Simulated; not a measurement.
Species: the radon ion Rn3+. Configuration: [Hg] 6p3. All-electron calculation, Dirac Kohn-Sham, LDA (Slater exchange, VWN5 correlation), spin-unpolarised, spherical densities, point nucleus; open shells are shared between the two j in proportion to 2j + 1. Program: a radial shooting solver on a logarithmic mesh with Libxc functionals.

Spin-orbit splittings of the eigenvalues, e(l+1/2) - e(l-1/2), with zeta = 2 splitting/(2l+1) and mean radii in bohr:

\begin{tabular}{lrrrrr}
shell & occ. & splitting (eV) & zeta (eV) & <r> j=l-1/2 & <r> j=l+1/2 \\ \hline
2p & 6 & 2749 & 1833 & 0.05104 & 0.06047 \\
3p & 6 & 621.6 & 414.4 & 0.1533 & 0.1704 \\
3d & 10 & 130.2 & 52.08 & 0.1475 & 0.1527 \\
4p & 6 & 156.5 & 104.4 & 0.3564 & 0.3919 \\
4d & 10 & 29.15 & 11.66 & 0.3926 & 0.4036 \\
4f & 14 & 7.047 & 2.014 & 0.4044 & 0.4102 \\
5p & 6 & 33.04 & 22.02 & 0.8101 & 0.8946 \\
5d & 10 & 4.495 & 1.798 & 1.052 & 1.085 \\
6p & 3 & 4.907 & 3.271 & 2.006 & 2.219 \\
\end{tabular}

Run time: the calculation behind this took 0.21 s of wall time on one thread (processor not recorded).
